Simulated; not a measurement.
Sm IV, configuration [Kr] 4d10 4f5.5 5s2 5p5.5 (fractional occupations, a model configuration). Method: non-relativistic Kohn-Sham, TASK exchange with Perdew-Wang LDA correlation, spin-polarised, spherical densities, point nucleus; open shells are filled with parallel spins first (spin-orbit coupling, left out, can overturn this in heavy ions); meta-GGA in the generalised Kohn-Sham scheme; relativity is left out, which matters for an element this heavy; computed with a radial shooting solver on a logarithmic mesh with Libxc functionals.

Local quantities along the radius. ELF = 1/(1 + alpha^2) is the electron localisation function; alpha = (tau - tau_W)/tau_unif compares the Pauli kinetic energy density with that of the uniform gas (summed over spins); s = |grad rho|/(2 (3 pi^2)^(1/3) rho^(4/3)) is the reduced gradient.

| r (bohr) | ELF | alpha | s |
|---|---|---|---|
| 0.001421 | 0.999 | 0.02306 | 0.3840 |
| 0.001628 | 0.999 | 0.02387 | 0.3873 |
| 0.001866 | 0.999 | 0.02483 | 0.3910 |
| 0.002155 | 0.999 | 0.02606 | 0.3956 |
| 0.002468 | 0.999 | 0.02746 | 0.4007 |
| 0.002851 | 0.999 | 0.02927 | 0.4069 |
| 0.003266 | 0.999 | 0.03138 | 0.4138 |
| 0.003772 | 0.999 | 0.03416 | 0.4222 |
| 0.004322 | 0.999 | 0.03747 | 0.4315 |
| 0.004951 | 0.998 | 0.04165 | 0.4424 |
| 0.005718 | 0.998 | 0.04740 | 0.4558 |
| 0.006551 | 0.997 | 0.05454 | 0.4707 |
| 0.007566 | 0.996 | 0.06469 | 0.4891 |
| 0.008668 | 0.994 | 0.07785 | 0.5094 |
| 0.00993 | 0.991 | 0.09615 | 0.5328 |
| 0.01147 | 0.985 | 0.1241 | 0.5614 |
| 0.01314 | 0.974 | 0.1630 | 0.5919 |
| 0.01517 | 0.952 | 0.2253 | 0.6270 |
| 0.01739 | 0.909 | 0.3156 | 0.6603 |
| 0.01992 | 0.830 | 0.4525 | 0.6887 |
| 0.023 | 0.692 | 0.6676 | 0.7030 |
| 0.02635 | 0.530 | 0.9409 | 0.6863 |
| 0.03044 | 0.390 | 1.251 | 0.6205 |
| 0.03487 | 0.327 | 1.436 | 0.5143 |
| 0.04027 | 0.341 | 1.390 | 0.3891 |
| 0.04614 | 0.426 | 1.161 | 0.3041 |
| 0.05286 | 0.552 | 0.9013 | 0.2738 |
| 0.06104 | 0.669 | 0.7038 | 0.2935 |
| 0.06994 | 0.725 | 0.6157 | 0.3425 |
| 0.08077 | 0.717 | 0.6285 | 0.4074 |
| 0.09254 | 0.637 | 0.7545 | 0.4611 |
| 0.106 | 0.499 | 1.002 | 0.4771 |
| 0.1224 | 0.375 | 1.292 | 0.4179 |
| 0.1403 | 0.360 | 1.332 | 0.3090 |
| 0.162 | 0.468 | 1.065 | 0.2314 |
| 0.1856 | 0.620 | 0.7832 | 0.2438 |
| 0.2143 | 0.724 | 0.6171 | 0.3277 |
| 0.2456 | 0.732 | 0.6058 | 0.4462 |
| 0.2814 | 0.615 | 0.7916 | 0.5737 |
| 0.3249 | 0.351 | 1.360 | 0.6217 |
| 0.3723 | 0.216 | 1.905 | 0.4392 |
| 0.4299 | 0.326 | 1.437 | 0.1929 |
| 0.4926 | 0.581 | 0.8484 | 0.1727 |
| 0.5643 | 0.725 | 0.6155 | 0.2743 |
| 0.6517 | 0.735 | 0.6012 | 0.4187 |
| 0.7467 | 0.642 | 0.7467 | 0.5606 |
| 0.8623 | 0.456 | 1.093 | 0.6751 |
| 0.9879 | 0.308 | 1.499 | 0.6718 |
| 1.132 | 0.303 | 1.518 | 0.5624 |
| 1.307 | 0.457 | 1.091 | 0.5074 |
| 1.498 | 0.627 | 0.7712 | 0.5877 |
| 1.73 | 0.710 | 0.6391 | 0.7872 |
| 1.982 | 0.693 | 0.6654 | 1.091 |
| 2.288 | 0.574 | 0.8609 | 1.609 |
| 2.622 | 0.363 | 1.325 | 2.441 |
| 3.004 | 0.142 | 2.455 | 3.895 |
| 3.469 | 0.029 | 5.754 | 6.775 |
| 3.974 | 0.004 | 15.40 | 12.31 |
| 4.59 | 0.000 | 54.25 | 25.52 |
| 5.259 | 0.000 | 226.8 | 56.30 |

On this mesh the ELF has minima near r = 0.035, 0.14, 0.37, 1.1 bohr, which separate the shells, and maxima near 0.070 (0.73), 0.25 (0.73), 0.65 (0.73), 1.7 (0.71).

The calculation behind this took 0.2 s of wall time on one thread (processor not recorded).
